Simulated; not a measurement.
Results of a calculation; reference values are marked as such.
Am IV, 92 electrons, occupied as [Rn] 5f4 6d2 (not the ground configuration).

Code: a radial shooting solver on a logarithmic mesh with Libxc functionals. Model: scalar-relativistic Kohn-Sham, PBE, spin-polarised, spherical densities, finite nucleus; open shells are filled with parallel spins first (spin-orbit coupling, left out, can overturn this in heavy ions); Fermi nuclear charge, rms radius 5.9048 fm.

Energy parts (eV):
part                       energy
total                  -826248.07
kinetic                 983823.99
electron-nucleus      -2099205.06
Hartree                 302706.08
exchange-correlation    -13573.08

Orbitals (lengths in bohr, moments of r in powers of bohr):
orbital	occ.	eigenvalue (eV)	<r>
1s up	1	-125438.5	0.01301
1s down	1	-125438.5	0.01301
2s up	1	-23779.68	0.05460
2s down	1	-23779.62	0.05460
2p up	3	-19548.92	0.05132
2p down	3	-19548.86	0.05131
3s up	1	-6096.373	0.1409
3s down	1	-6095.848	0.1409
3p up	3	-4930.389	0.1459
3p down	3	-4929.837	0.1459
3d up	5	-3964.742	0.1329
3d down	5	-3964.291	0.1329
4s up	1	-1611.412	0.3041
4s down	1	-1611.049	0.3041
4p up	3	-1230.731	0.3288
4p down	3	-1230.428	0.3288
4d up	5	-863.7639	0.3405
4d down	5	-863.4228	0.3405
4f up	7	-481.3430	0.3337
4f down	7	-480.8143	0.3337
5s up	1	-393.0900	0.6260
5s down	1	-391.3249	0.6249
5p up	3	-273.3358	0.7050
5p down	3	-271.0783	0.7034
5d up	5	-151.0996	0.8173
5d down	5	-148.4015	0.8153
5f up	4	-39.0182	1.161
5f down	0	-36.0264	1.165
6s up	1	-85.7318	1.340
6s down	1	-82.7955	1.343
6p up	3	-55.1298	1.621
6p down	3	-52.4161	1.629
6d up	2	-26.8133	2.260
6d down	0	-24.5933	2.304

The highest occupied level is 6d up at -26.813 eV. The configuration is held as typed, so some empty levels lie below it. The electron density at the nucleus is 8.753e+06 e/bohr^3 (large components only).

The calculation behind this took 0.36 s of wall time on one thread (processor not recorded).
